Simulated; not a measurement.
Gas-phase electronic energies from the program, PBE0-D4/def2-TZVP geometries. CBS: MP2 limit from def2 TZ/QZ plus the TZ coupled-cluster correction, frozen cores. This one scheme is used for every species. DFT in def2-TZVPP. B3LYP here is the variant with VWN-RPA as its local correlation; programs differ in this. HSE06 is defined as in plane-wave codes. One conformer a species, not always the lowest.

`N[SiH2]C(O)Cl` + H₂S → `OC(Cl)[SiH2]S` + NH₃  (ligand exchange at the Si–N bond)

```json
{"level": "PBE-D4", "ΔE (kcal/mol)": "-4.0", "difference from CCSD(T)/CBS": "-1.8"}
{"level": "B97M-V", "ΔE (kcal/mol)": "-2.6", "difference from CCSD(T)/CBS": "-0.4"}
{"level": "BHLYP-D4", "ΔE (kcal/mol)": "-1.1", "difference from CCSD(T)/CBS": "1.1"}
{"level": "B2PLYP", "ΔE (kcal/mol)": "-1.2", "difference from CCSD(T)/CBS": "1.0"}
{"level": "B3LYP", "ΔE (kcal/mol)": "-0.8", "difference from CCSD(T)/CBS": "1.4"}
{"level": "HSE06", "ΔE (kcal/mol)": "-3.1", "difference from CCSD(T)/CBS": "-0.9"}
{"level": "MP2/def2-TZVPP", "ΔE (kcal/mol)": "-2.3", "difference from CCSD(T)/CBS": "-0.1"}
{"level": "SCS-MP2/def2-TZVPP", "ΔE (kcal/mol)": "-1.3", "difference from CCSD(T)/CBS": "0.9"}
{"level": "SCS-MP2/def2-QZVPP", "ΔE (kcal/mol)": "-1.7", "difference from CCSD(T)/CBS": "0.5"}
{"level": "MP2/CBS(def2)", "ΔE (kcal/mol)": "-3.1", "difference from CCSD(T)/CBS": "-0.9"}
{"level": "CCSD(T)/CBS", "ΔE (kcal/mol)": "-2.2", "difference from CCSD(T)/CBS": "0"}
```

Largest T1 diagnostic among the species: 0.012.

The D4 term adds −0.9 kcal/mol with B3LYP and −0.5 kcal/mol with PBE0; it sums over pairs of atoms, weighted by their polarisabilities, and B3LYP, whose exchange is more repulsive, gets the larger term. Leaving LDA and LC-ωPBE aside and taking each functional with its dispersion term where it has one, the values, not all of them listed here, spread over 3.9 kcal/mol, from revPBE-D4 to CAM-B3LYP-D4. LDA lies +1.4 kcal/mol from PBE without D4. At CCSD(T), def2-SVP lies +1.4 kcal/mol from the extrapolated value and def2-TZVPP +0.8 kcal/mol.

CCSD(T)/CBS has its own doubt, a few kJ/mol and more with outer-core shells, so smaller differences from it don't rank the levels.

Wall times of runs on species here (3 to 11 atoms): revPBE-D4/def2-TZVPP single point (4 runs), 0.15 to 2.4 s each; CCSD(T)/def2-SVP single point (4 runs), 0.15 to 6 s each; LC-wPBE/def2-TZVPP single point (3 runs), 0.75 to 3 s each; B97M-V/def2-TZVPP single point (4 runs), 0.55 to 11 s each; PBE0-D4/def2-TZVP relaxation (4 runs), 0.6 to 34 s each; PBE0-D4/def2-TZVP vibrational analysis (4 runs), 2.9 s to 3 min each. They ran on 2 to 4 threads of various AMD EPYC, Arm Neoverse and Intel Xeon processors (where recorded). Some hosts were shared, and the program was a development build.
